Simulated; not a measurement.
Reactions of C₂H₅AlGe, SMILES `C#[C][AlH][GeH3]`.

Computed with an electronic-structure code on PBE0-D4/def2-TZVP structures; ΔE is electronic, products minus reactants. CCSD(T)/CBS is the MP2 limit (def2-TZVPP, def2-QZVPP) plus CCSD(T) − MP2 in def2-TZVPP, frozen cores. This one scheme is used for every species. Functionals use def2-TZVPP. For Ge, Se outer-core shells are correlated without core-valence functions, which leaves a few kJ/mol of doubt a bond. Scalar relativity is left out up to krypton. One conformer a species, not always the lowest.

```json
{"reaction": "`C#[C][AlH][GeH3]` + `OCS[SiH3]` → `[SiH3][AlH][GeH3]` + `C#CSCO`", "PBE-D4 (kJ/mol)": "112"}
{"reaction": "`C#[C][AlH][GeH3]` + `CC(Cl)CF` → `FC[CH](Cl)[GeH3]` + `C#[C][AlH][CH3]`", "PBE-D4 (kJ/mol)": "26"}
{"reaction": "`C#[C][AlH][GeH3]` + `CBF` → `C#[C][AlH2]` + `C[B](F)[GeH3]`", "PBE-D4 (kJ/mol)": "45"}
{"reaction": "`C#[C][AlH][GeH3]` + `O[SiH](F)S` → `O[SiH](F)[S][GeH3]` + `C#[C][AlH2]`", "PBE-D4 (kJ/mol)": "-11"}
{"reaction": "`C#[C][AlH][GeH3]` + `[Cl][AlH][Cl]` → `[AlH2][GeH3]` + `C#[C][Al]([Cl])[Cl]`", "PBE-D4 (kJ/mol)": "9"}
{"reaction": "`C#[C][AlH][GeH3]` + `S[SiH2]Cl` → `Cl[SiH2][S][GeH3]` + `C#[C][AlH2]`", "PBE-D4 (kJ/mol)": "-8"}
{"reaction": "`C#[C][AlH][GeH3]` + `CNBF` → `C[N]([GeH3])BF` + `C#[C][AlH2]`", "PBE-D4 (kJ/mol)": "45"}
{"reaction": "`C#[C][AlH][GeH3]` + `BC` → `B[CH2][AlH][GeH3]` + `C#C`", "PBE-D4 (kJ/mol)": "21"}
{"reaction": "`C#[C][AlH][GeH3]` + `C[SeH]` → `C#C[Se]C` + `[AlH2][GeH3]`", "PBE-D4 (kJ/mol)": "85"}
{"reaction": "`C#[C][AlH][GeH3]` + `BNC` → `B[N](C)[GeH3]` + `C#[C][AlH2]`", "PBE-D4 (kJ/mol)": "49"}
```

Task: Give the CCSD(T)/CBS values in the same order. (An estimate is asked.)

Result: The calculation gave: 142, 19, 44, -19, 9, -17, 29, 27, 98, 32 kJ/mol.

Largest T1 diagnostic: 0.013, for `C#C`.

Wall-clock times of runs on species here (4 to 12 atoms): PBE-D4/def2-TZVPP single point (26 runs), 0.4 to 12 s each on 2 to 4 threads; PBE0-D4/def2-TZVP vibrational analysis (24 runs), 6 s to 7.1 min each on 2 to 4 threads, plus one NVIDIA H100 GPU for one of the runs. They ran on various AMD EPYC, Arm Neoverse and Intel Xeon processors (where recorded). Some hosts and some GPUs were shared, so the times are rough. The program was a development build.
